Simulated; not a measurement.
Rb3+, 34 electrons, occupied as [Ar] 3d10 4s2 4p4. Calculated with a radial shooting solver on a logarithmic mesh with Libxc functionals: Dirac Kohn-Sham, BLYP, spin-unpolarised, spherical densities, point nucleus; open shells fill j = l - 1/2 first.

Unscreened Slater integrals over Kohn-Sham orbitals (cm^-1). Large and small components are both included. Empty in this configuration: 4d3/2.

| integral | value |
|---|---|
| F0(4p3/2,4p3/2) | 124690 |
| F2(4p3/2,4p3/2) | 65901 |
| F0(4p3/2,4p1/2) | 125790 |
| G2(4p3/2,4p1/2) | 66401 |
| F0(4p3/2,4s1/2) | 132370 |
| G1(4p3/2,4s1/2) | 89057 |
| F0(4p3/2,3d5/2) | 161430 |
| F2(4p3/2,3d5/2) | 35829 |
| G1(4p3/2,3d5/2) | 11923 |
| G3(4p3/2,3d5/2) | 11231 |
| F0(4p3/2,4d3/2) | 102130 |
| F2(4p3/2,4d3/2) | 49130 |
| G1(4p3/2,4d3/2) | 59554 |
| G3(4p3/2,4d3/2) | 36286 |
| F0(4p1/2,4p1/2) | 126930 |
| F0(4p1/2,4s1/2) | 133740 |
| G1(4p1/2,4s1/2) | 90732 |
| F0(4p1/2,3d5/2) | 164040 |
| G3(4p1/2,3d5/2) | 11686 |
| F0(4p1/2,4d3/2) | 102680 |
| G1(4p1/2,4d3/2) | 58751 |
| F0(4s1/2,4s1/2) | 141970 |
| F0(4s1/2,3d5/2) | 180470 |
| G2(4s1/2,3d5/2) | 15654 |
| F0(4s1/2,4d3/2) | 105940 |
| G2(4s1/2,4d3/2) | 40100 |
| F0(3d5/2,3d5/2) | 382090 |
| F2(3d5/2,3d5/2) | 184720 |
| F4(3d5/2,3d5/2) | 116590 |
| F0(3d5/2,4d3/2) | 119650 |
| F2(3d5/2,4d3/2) | 18930 |
| G2(3d5/2,4d3/2) | 6825.2 |
| G4(3d5/2,4d3/2) | 5040.7 |
| F0(4d3/2,4d3/2) | 89057 |
| F2(4d3/2,4d3/2) | 45705 |

Timing: the calculation behind this took 0.13 s (wall time) on one thread (processor not recorded).
